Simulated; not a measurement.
Reaction (ligand exchange at a B–C bond): `N=CB[SiH3]` + `OCS` → `[SiH3]BOCS` + `C=N`

Isolated molecules relaxed with PBE0-D4/def2-TZVP; ΔE leaves out vibrations. CBS: MP2 limit from def2 TZ/QZ plus the TZ coupled-cluster correction, frozen cores. This one scheme is used for every species. Functionals use def2-TZVPP. B3LYP here is the variant with VWN-RPA as its local correlation; programs differ in this. One conformer a species, not always the lowest.

`N=CB[SiH3]`:

```xyz
10

N     0.431   -2.077    1.067
C     0.138   -0.837    1.131
B    -0.687   -0.265   -0.059
Si   -0.064    1.324   -1.136
H     1.103   -2.344    1.789
H     0.556   -0.178    1.908
H    -1.694   -0.822   -0.382
H     1.164    1.975   -0.603
H     0.205    0.880   -2.532
H    -1.151    2.345   -1.182
```

`OCS`:

Cartesian coordinates in Å:
```
O 1.131 0.403 0.320
C -0.136 0.222 -0.260
S -1.300 -0.401 0.953
H 1.736 0.699 -0.368
H -0.574 1.169 -0.599
H -0.098 -0.466 -1.110
H -0.760 -1.625 1.064
```

`[SiH3]BOCS`:

```xyz
12

Si    1.253   -0.788    1.921
B     0.724   -0.207    0.056
O    -0.581   -0.166   -0.274
C    -1.009    0.261   -1.551
S    -1.520    1.985   -1.587
H     2.029    0.301    2.583
H     0.091   -1.131    2.784
H     2.149   -1.977    1.844
H     1.539    0.096   -0.780
H    -0.197    0.182   -2.278
H    -1.836   -0.380   -1.853
H    -2.642    1.825   -0.867
```

`C=N`:

Z-matrix (Å, degrees):
```
C
N 1 1.261
H 1 1.096 2 124.9
H 1 1.092 2 118.8 3 -180.0
H 2 1.021 1 111.0 3 -0.0
```

```json
{"level": "PBE-D4", "ΔE (kcal/mol)": "-35.5", "difference from CCSD(T)/CBS": "0.8"}
{"level": "r2SCAN-D4", "ΔE (kcal/mol)": "-36.1", "difference from CCSD(T)/CBS": "0.2"}
{"level": "PBE0-D4", "ΔE (kcal/mol)": "-35.4", "difference from CCSD(T)/CBS": "0.9"}
{"level": "B3LYP-D4", "ΔE (kcal/mol)": "-37.0", "difference from CCSD(T)/CBS": "-0.7"}
{"level": "ωB97X-V", "ΔE (kcal/mol)": "-36.4", "difference from CCSD(T)/CBS": "-0.1"}
{"level": "ωB97M-V", "ΔE (kcal/mol)": "-36.8", "difference from CCSD(T)/CBS": "-0.5"}
{"level": "B2PLYP", "ΔE (kcal/mol)": "-37.3", "difference from CCSD(T)/CBS": "-1.0"}
{"level": "PBE", "ΔE (kcal/mol)": "-35.3", "difference from CCSD(T)/CBS": "1.0"}
{"level": "r2SCAN", "ΔE (kcal/mol)": "-36.0", "difference from CCSD(T)/CBS": "0.3"}
{"level": "PBE0", "ΔE (kcal/mol)": "-35.1", "difference from CCSD(T)/CBS": "1.2"}
{"level": "B3LYP", "ΔE (kcal/mol)": "-36.7", "difference from CCSD(T)/CBS": "-0.4"}
{"level": "HF/def2-TZVPP", "ΔE (kcal/mol)": "-36.4", "difference from CCSD(T)/CBS": "-0.1"}
{"level": "MP2/def2-TZVPP", "ΔE (kcal/mol)": "-37.4", "difference from CCSD(T)/CBS": "-1.1"}
{"level": "SCS-MP2/def2-TZVPP", "ΔE (kcal/mol)": "-37.4", "difference from CCSD(T)/CBS": "-1.1"}
{"level": "CCSD/def2-TZVPP", "ΔE (kcal/mol)": "-36.9", "difference from CCSD(T)/CBS": "-0.6"}
{"level": "CCSD(T)/def2-TZVPP", "ΔE (kcal/mol)": "-37.3", "difference from CCSD(T)/CBS": "-1.0"}
{"level": "HF/def2-QZVPP", "ΔE (kcal/mol)": "-36.4", "difference from CCSD(T)/CBS": "-0.1"}
{"level": "MP2/def2-QZVPP", "ΔE (kcal/mol)": "-36.9", "difference from CCSD(T)/CBS": "-0.6"}
{"level": "SCS-MP2/def2-QZVPP", "ΔE (kcal/mol)": "-36.8", "difference from CCSD(T)/CBS": "-0.5"}
{"level": "HF/CBS(def2)", "ΔE (kcal/mol)": "-36.4", "difference from CCSD(T)/CBS": "-0.1"}
{"level": "MP2/CBS(def2)", "ΔE (kcal/mol)": "-36.5", "difference from CCSD(T)/CBS": "-0.2"}
{"level": "CCSD/CBS(def2)", "ΔE (kcal/mol)": "-35.9", "difference from CCSD(T)/CBS": "0.4"}
{"level": "CCSD(T)/CBS", "ΔE (kcal/mol)": "-36.3", "difference from CCSD(T)/CBS": "0"}
```

Largest T1 diagnostic among the species: 0.014.

In def2-TZVPP, CCSD(T) changes the Hartree–Fock value by −0.9 kcal/mol (the triples alone add −0.4 kcal/mol) and MP2 changes it by −1.0 kcal/mol.

CCSD(T)/CBS has its own doubt, a few kJ/mol and more with outer-core shells, so smaller differences from it don't rank the levels.

Wall-clock times of runs on species here (5 to 12 atoms): PBE-D4/def2-TZVPP single point (4 runs), 1.1 to 6 s each on 2 to 4 threads; B97M-V/def2-TZVPP single point (3 runs), 3.2 to 19 s each on 2 threads; r2SCAN-D4/def2-TZVPP single point (4 runs), 1.9 to 9.5 s each on 2 to 4 threads; CCSD(T)/def2-QZVPP single point, 21 s on 2 threads; PBE0-D4/def2-TZVP relaxation (4 runs), 8.5 s to 2.4 min each on 2 to 4 threads; CCSD(T)/def2-TZVPP single point (4 runs), 2.5 s to 3.6 min each on 2 to 4 threads. They ran on various Arm Neoverse and Intel Xeon processors (where recorded). Some hosts were shared with other jobs. The program was a development build.
